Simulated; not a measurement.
Program: an electronic-structure code. Geometries: PBE0-D4/def2-TZVP. ΔE: electronic, gas phase. CCSD(T)/CBS adds triple-zeta CCSD(T) − MP2 to the extrapolated MP2 energy (def2 sets, frozen cores). This one scheme is used for every species. Functionals use def2-TZVPP. One conformer a species, not always the lowest.

`FC1([SiH3])O[SiH2]1` + `O[Si]F` → `F[Si]O[SiH3]` + `FC1O[SiH2]1`  (ligand exchange at the Si–C bond)

CCSD(T)/CBS gives -108.2 kJ/mol.

Another level gave -113.2 kJ/mol. Which?
A. B2PLYP/def2-TZVPP
B. PBE/def2-TZVPP
C. SCS-MP2/def2-TZVPP
D. PBE0-D4/def2-TZVPP

A. B2PLYP -113.2, PBE -93.9, PBE0-D4 -101.2, SCS-MP2/def2-TZVPP -117.2 kJ/mol.

Largest T1 diagnostic among the species: 0.015.

From PBE to PBE0 (25 % exact exchange), in def2-TZVPP and without D4, ΔE moves by −8.9 kJ/mol. In def2-TZVPP, CCSD(T) changes the Hartree–Fock value by +27.2 kJ/mol (the triples alone add +4.6 kJ/mol) and MP2 changes it by +24.9 kJ/mol.

CCSD(T)/CBS has its own doubt, a few kJ/mol and more with outer-core shells, so smaller differences from it don't rank the levels.

Wall-clock times of runs on species here (4 to 10 atoms): PBE0-D4/def2-TZVPP single point (4 runs), 0.9 to 4 s each on 2 to 4 threads; PBE0-D4/def2-TZVP vibrational analysis (3 runs), 25 to 80 s each on 2 threads. The processor was Arm Neoverse V1 (where recorded). Some hosts were shared, and the program was a development build.
